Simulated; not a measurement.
Values are calculated unless marked as measured or tabulated.
Species: Al V. Configuration: [He] 2s2 2p5 (the NIST ground configuration). Level of theory: Dirac Kohn-Sham, LDA (Slater exchange, Perdew-Wang correlation), spin-unpolarised, spherical densities, finite nucleus; open shells are shared between the two j in proportion to 2j + 1; Fermi nuclear charge, rms radius 3.061 fm (a radial shooting solver on a logarithmic mesh with Libxc functionals).

Normalised radial functions P(r) = r R(r) (large component), r in bohr:

r,1s1/2,2p1/2
0.007019,0.5853,0.0037
0.008573,0.7000,0.0054
0.01047,0.8335,0.0079
0.01279,0.9870,0.0115
0.01562,1.1611,0.0168
0.01908,1.3549,0.0243
0.0233,1.5655,0.0351
0.02846,1.7874,0.0505
0.03477,2.0112,0.0720
0.04246,2.2233,0.1021
0.05186,2.4054,0.1432
0.06335,2.5354,0.1986
0.07737,2.5892,0.2715
0.0945,2.5448,0.3650
0.1154,2.3877,0.4808
0.141,2.1181,0.6183
0.1722,1.7557,0.7728
0.2103,1.3409,0.9343
0.2569,0.9276,1.0865
0.3138,0.5695,1.2072
0.3832,0.3026,1.2727
0.4681,0.1351,1.2626
0.5717,0.0489,1.1683
0.6983,0.0137,0.9977
0.8529,0.0028,0.7754
1.042,0.0004,0.5388
1.272,0.0000,0.3269
1.554,0.0000,0.1682
1.898,0.0000,0.0708

1s1/2: eigenvalue -1583.6 eV, 0 radial nodes, <r> = 0.121 bohr, 90 % of the charge inside 0.215 bohr. 2p1/2: eigenvalue -139.03 eV, 0 radial nodes, <r> = 0.565 bohr, 90 % of the charge inside 0.944 bohr.

Run time: the run behind this took 0.06 s of wall time on one thread (processor not recorded).
